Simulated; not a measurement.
Ionisation of neutral astatine, [Hg] 6p5, to [Hg] 6p4 as the strength of local exchange is varied. Method: Dirac Kohn-Sham, Slater X-alpha exchange (alpha = 2/3 is LDA exchange), no correlation, spin-unpolarised, spherical densities, finite nucleus; open shells are shared between the two j in proportion to 2j + 1; Fermi nuclear charge, rms radius 5.5391 fm; computed with a radial shooting solver on a logarithmic mesh with Libxc functionals.

| alpha | E(At) (hartree) | exchange (hartree) | IE (eV) | -e of the level emptied (eV) | <r> of it (bohr) |
|---|---|---|---|---|---|
| 0.573 | -22843.2111 | -338.1589 | 8.850 | 4.243 (6p3/2) | 2.879 |
| 0.612 | -22866.2390 | -361.5479 | 9.214 | 4.543 (6p3/2) | 2.845 |
| 0.654 | -22891.0649 | -386.7890 | 9.614 | 4.874 (6p3/2) | 2.810 |
| 0.667 | -22898.7547 | -394.6129 | 9.740 | 4.979 (6p3/2) | 2.800 |
| 0.756 | -22951.4710 | -448.3177 | 10.618 | 5.717 (6p3/2) | 2.730 |

NIST Atomic Spectra Database: 9.318 eV (measured). The Delta-SCF value meets it near alpha = 0.62. Spin polarisation and multiplet splitting are left out, so open shells lie too high by an amount that depends on their filling. Sharing an open shell by 2j + 1 raises it above the true ground level by a part of the spin-orbit splitting, which enters the differences from NIST.

Beside tabulated values, note that spin-unpolarised runs miss the spin-polarisation part of the exchange energy of open shells.

Cost: 10 timed runs behind this took 0.12 to 0.13 s of wall time each (median 0.13 s), on one thread (processor not recorded).
